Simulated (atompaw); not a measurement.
technetium (Tc) PAW (atompaw): all-electron and pseudo phase curves

```json
{"Element": "technetium (Tc)", "Generator": "atompaw 4.2.0.5", "Type": "PAW", "Functional": "PBE", "Relativity": "scalar-relativistic", "Frozen core": "[Kr]", "Valence charge": "7", "Reference configuration": "4d5 5s2 5p0", "Partial waves": "5s (bound): rc 3.00 bohr; 5s channel at 1.65 Ry: rc 3.00 bohr; 5p (bound, empty): rc 3.00 bohr; 5p channel at 0.25 Ry: rc 3.00 bohr; 4d (bound): rc 2.15 bohr; 4d channel at 1.3 Ry: rc 3.00 bohr", "Local potential": "bessel scheme, radius 2.05 bohr", "Core correction": "smooth core density matched at 1.90 bohr", "Augmentation charge": "sinc compensation charge, radius 2.70 bohr; PAW radius 3.00 bohr; waves and projectors: custom rrkj gramschmidtortho"}
```

The phase is arctan(r·u′/u) with u = r·R(r), unwrapped; energies in Ry, scanned from -2 to 5 Ry. A pole is an energy at which the radial function vanishes at the test radius. The pseudo phase is shifted by a multiple of π to meet the all-electron one at the reference energy, and phase errors are pseudo minus all-electron; the curves can meet again beyond the range given. Levels narrower than the energy grid can be missing from the lists of poles.

Q: For each channel, where are the poles, and over which energies does the pseudopotential scatter like the atom?

A:

```
channel  radius (bohr)  reference energy (Ry)  poles, all-electron  poles, pseudo  unbroken range about the reference energy with phases within 0.05 rad  phase error 1 Ry above the reference energy (rad)
      s           3.02                  -0.37                 1.10     1.10, 3.71                                                              below 3.2                                             -0.000
      p           3.02                  -0.10                 2.08     1.95, 3.62                                                              below 2.3                                             -0.001
      d           3.02                  -0.49          -0.29, 3.94    -0.29, 3.96                                                        the whole range                                             -0.000
```

Phases in the p channel:

```tsv
E (Ry)	all-electron	pseudo
-2.00	1.315	1.312
-1.76	1.294	1.292
-1.52	1.268	1.266
-1.28	1.234	1.233
-1.04	1.189	1.188
-0.80	1.124	1.124
-0.56	1.025	1.024
-0.32	0.854	0.854
-0.08	0.525	0.525
0.16	-0.086	-0.086
0.40	-0.726	-0.726
0.64	-1.085	-1.085
0.88	-1.270	-1.271
1.12	-1.377	-1.380
1.36	-1.448	-1.452
1.60	-1.499	-1.506
1.84	-1.538	-1.551
2.08	-1.571	-1.594
2.32	-1.599	-1.645
2.56	-1.625	-1.735
2.80	-1.651	-2.207
3.04	-1.677	-4.447
3.28	-1.706	-4.635
3.52	-1.739	-4.696
3.76	-1.779	-4.731
4.00	-1.832	-4.758
4.24	-1.906	-4.782
4.48	-2.025	-4.804
4.72	-2.240	-4.827
4.96	-2.690	-4.852
```

Timing: the atompaw run behind this took 7.9 s on one thread (processor not recorded).
